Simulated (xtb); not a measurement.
C$_{6}$H$_{13}$O, charge -1, triplet, geometry from GFN2-xTB of the parent state (a state made from the parent by changing its charge; the spin is typed, not shown lowest); xtb with GFN1-xTB.

Input for xtb:
```
$ xtb mol.xyz --gfn 1 --chrg -1 --uhf 2 --json

# file mol.xyz
20

C     -1.66240761     0.91612815    -1.03919234
C     -1.21164689     0.73611665     0.40784467
C     -1.72948935    -0.59352241     0.94845435
C      0.31484495     0.75695069     0.52320875
C      1.07246682    -0.28243714    -0.41446701
C      2.59080351    -0.14892106    -0.00569750
O      0.62749539    -1.51180185    -0.40262996
H     -1.31313753     0.06666708    -1.61726338
H     -1.24454271     1.82816987    -1.46573938
H     -2.75141336     0.96843290    -1.10434558
H     -1.62587852     1.57336493     1.00371888
H     -1.09267979    -1.36077467     0.49048264
H     -2.77827972    -0.75328923     0.69340865
H     -1.62169504    -0.64051895     2.03214957
H      0.57966852     0.53037313     1.56095642
H      0.68642087     1.76348990     0.29181567
H      1.03649173     0.20477947    -1.45866090
H      2.93693058     0.88599766    -0.06547992
H      2.72732463    -0.51426828     1.01159682
H      3.19339871    -0.76389844    -0.67250524
```

What does xtb print? Leave out banner, timings and long lists.


```
   ID    Z sym.   atoms
    1    6 C      1-6
    2    8 O      7
    3    1 H      8-20

           -------------------------------------------------
          |                Calculation Setup                |
           -------------------------------------------------

           -------------------------------------------------
          |                 G F N 1 - x T B                 |
           -------------------------------------------------

          ...................................................
          :                      SETUP                      :
          :.................................................:
          :  # basis functions                  54          :
          :  # atomic orbitals                  54          :
          :  # shells                           40          :
          :  # electrons                        44          :
          :  # halogen bonds                     0          :
          :  max. iterations                   250          :
          :  Hamiltonian                  GFN1-xTB          :
          :  restarted?                      false          :
          :  GBSA solvation                  false          :
          :  PC potential                    false          :
          :  electronic temp.          300.0000000     K    :
          :  accuracy                    1.0000000          :
          :  -> integral cutoff          0.2500000E+02      :
          :  -> integral neglect         0.1000000E-07      :
          :  -> SCF convergence          0.1000000E-05 Eh   :
          :  -> wf. convergence          0.2000000E-04 e    :
          :  Broyden damping             0.4000000          :
          :  net charge                         -1          :
          :  unpaired electrons                  2          :
          ...................................................

 iter      E             dE          RMSdq      gap      omega  full diag
   1    -24.5108046 -0.245108E+02  0.755E+00    0.15       0.0  T
   2    -24.5958946 -0.850900E-01  0.471E+00    0.12       1.0  T
   3    -24.4920225  0.103872E+00  0.201E+00    0.58       1.0  T
   4    -24.5752377 -0.832153E-01  0.940E-01    0.09       1.0  T
   5    -24.5759824 -0.744625E-03  0.971E-01    0.18       1.0  T
   6    -24.6163183 -0.403360E-01  0.588E-01    0.19       1.0  T
   7    -24.6231827 -0.686431E-02  0.463E-01    0.02       1.0  T
   8    -24.6261878 -0.300514E-02  0.312E-01    0.09       1.0  T
   9    -24.6265209 -0.333075E-03  0.357E-01    0.10       1.0  T
  10    -24.6361009 -0.958002E-02  0.671E-02    0.05       1.0  T
  11    -24.6362892 -0.188275E-03  0.391E-02    0.04       1.0  T
  12    -24.6363243 -0.351291E-04  0.265E-02    0.05       1.0  T
  13    -24.6363344 -0.101421E-04  0.214E-02    0.05       1.0  T
  14    -24.6363700 -0.356026E-04  0.866E-03    0.05       2.6  T
  15    -24.6363717 -0.166462E-05  0.718E-03    0.05       3.1  T
  16    -24.6363757 -0.397370E-05  0.196E-03    0.05      11.4  T
  17    -24.6363758 -0.169310E-06  0.128E-03    0.05      17.4  T
  18    -24.6363760 -0.124545E-06  0.484E-04    0.05      46.2  T
  19    -24.6363760 -0.194401E-07  0.103E-04    0.05     217.5  T
  20    -24.6363760  0.333664E-09  0.119E-04    0.05     188.1  T

   *** convergence criteria satisfied after 20 iterations ***

 transition dipole moment (au) for excitation:          22          23
     X       Y       Z
   0.1232  -0.0330  -0.0783  total (au/Debye):    0.150   0.380
 dE (eV)             :    7.744
 oscillator strength :  0.60089E-02

         :::::::::::::::::::::::::::::::::::::::::::::::::::::
         ::                     SUMMARY                     ::
         :::::::::::::::::::::::::::::::::::::::::::::::::::::
         :: total energy             -24.366627569792 Eh    ::
         :: gradient norm              0.042041593482 Eh/a0 ::
         :: HOMO-LUMO gap              0.048198069599 eV    ::
         ::.................................................::
         :: SCC energy               -24.636375981721 Eh    ::
         :: -> electrostatic           0.136110913549 Eh    ::
         :: repulsion energy           0.277700294476 Eh    ::
         :: dispersion energy         -0.007951882547 Eh    ::
         :: halogen bond corr.         0.000000000000 Eh    ::
         :: add. restraining           0.000000000000 Eh    ::
         :: total charge              -1.000000000000 e     ::
         :::::::::::::::::::::::::::::::::::::::::::::::::::::

           -------------------------------------------------
          |                Property Printout                |
           -------------------------------------------------

    * Orbital Energies and Occupations

         #    Occupation            Energy/Eh            Energy/eV
      -------------------------------------------------------------
         1        2.0000           -0.5720601             -15.5665
       ...           ...                  ...                  ...
        11        2.0000           -0.3633894              -9.8883
        12        2.0000           -0.3617563              -9.8439
        13        2.0000           -0.3539597              -9.6317
        14        2.0000           -0.3379686              -9.1966
        15        2.0000           -0.3308089              -9.0018
        16        2.0000           -0.3267907              -8.8924
        17        2.0000           -0.3240511              -8.8179
        18        2.0000           -0.3110971              -8.4654
        19        2.0000           -0.3025085              -8.2317
        20        2.0000           -0.3013256              -8.1995
        21        1.9137           -0.2456866              -6.6855
        22        1.0863           -0.2412022              -6.5634
        23        0.7171            0.0433837               1.1805 (HOMO)
        24        0.2821            0.0451549               1.2287 (LUMO)
        25        0.0008            0.0510454               1.3890
        26        0.0000            0.0549733               1.4959
        27                          0.0701323               1.9084
        28                          0.0788796               2.1464
        29                          0.0935653               2.5460
        30                          0.1123036               3.0559
        31                          0.1150837               3.1316
        32                          0.1203205               3.2741
        33                          0.1311650               3.5692
        34                          0.1380893               3.7576
       ...                                ...                  ...
        54                          0.6484253              17.6446
      -------------------------------------------------------------
                  HL-Gap            0.0017712 Eh            0.0482 eV
             Fermi-level           -0.0995885 Eh           -2.7099 eV

  Mulliken/CM5 charges         n(s)   n(p)   n(d)
     1C    -0.06122 -0.21147   1.020  3.041  0.000
     2C     0.02025 -0.05311   1.049  2.931  0.000
     3C    -0.07162 -0.21973   1.022  3.050  0.000
     4C    -0.00171 -0.10637   1.068  2.934  0.000
     5C     0.30521  0.27517   1.013  2.682  0.000
     6C    -0.07438 -0.22112   1.042  3.033  0.000
     7O    -0.55702 -0.62573   1.777  4.780  0.000
     8H    -0.04016  0.01622   1.040  0.000  0.000
     9H    -0.08856 -0.03624   1.089  0.000  0.000
    10H    -0.07169 -0.01992   1.072  0.000  0.000
    11H    -0.00059  0.05548   1.001  0.000  0.000
    12H     0.06068  0.12940   0.939  0.000  0.000
    13H    -0.04364  0.00861   1.044  0.000  0.000
    14H    -0.06864 -0.01630   1.069  0.000  0.000
    15H    -0.04607  0.01166   1.046  0.000  0.000
    16H    -0.03871  0.01673   1.039  0.000  0.000
    17H    -0.04721  0.01259   1.047  0.000  0.000
    18H    -0.08297 -0.03127   1.083  0.000  0.000
    19H    -0.05867 -0.00482   1.059  0.000  0.000
    20H    -0.03328  0.02023   1.033  0.000  0.000

Wiberg/Mayer (AO) data.
largest (>0.10) Wiberg bond orders for each atom

 ---------------------------------------------------------------------------
     #   Z sym  total        # sym  WBO       # sym  WBO       # sym  WBO
 ---------------------------------------------------------------------------
     1   6 C    3.974 --     2 C    1.000    10 H    0.973     9 H    0.973
                             8 H    0.964
     2   6 C    3.986 --     3 C    1.012     1 C    1.000     4 C    1.000
                            11 H    0.936
     3   6 C    3.967 --     2 C    1.012    13 H    0.977    14 H    0.976
                            12 H    0.911
     4   6 C    3.905 --     2 C    1.000    16 H    0.971    15 H    0.963
                             5 C    0.789
     5   6 C    3.889 --     7 O    1.272     6 C    0.904    17 H    0.882
                             4 C    0.789
     6   6 C    3.925 --    18 H    0.974    19 H    0.971    20 H    0.967
                             5 C    0.904
     7   8 O    1.643 --     5 C    1.272
     8   1 H    1.100 --     1 C    0.964
     9   1 H    1.109 --     1 C    0.973
    10   1 H    1.069 --     1 C    0.973
    11   1 H    1.014 --     2 C    0.936
    12   1 H    1.017 --     3 C    0.911
    13   1 H    1.019 --     3 C    0.977
    14   1 H    1.063 --     3 C    0.976
    15   1 H    1.110 --     4 C    0.963
    16   1 H    1.045 --     4 C    0.971
    17   1 H    1.041 --     5 C    0.882
    18   1 H    1.079 --     6 C    0.974
    19   1 H    1.088 --     6 C    0.971
    20   1 H    1.050 --     6 C    0.967
 ---------------------------------------------------------------------------

Topologies differ in total number of bonds
Writing topology from bond orders to xtbtopo.mol

 dipole moment from electron density (au)
     X       Y       Z
  -0.1511   1.0849   0.4277  total (Debye):    2.989

           -------------------------------------------------
          | TOTAL ENERGY              -24.366627569792 Eh   |
          | GRADIENT NORM               0.042041593482 Eh/α |
          | HOMO-LUMO GAP               0.048198069599 eV   |
           -------------------------------------------------

normal termination of xtb
```
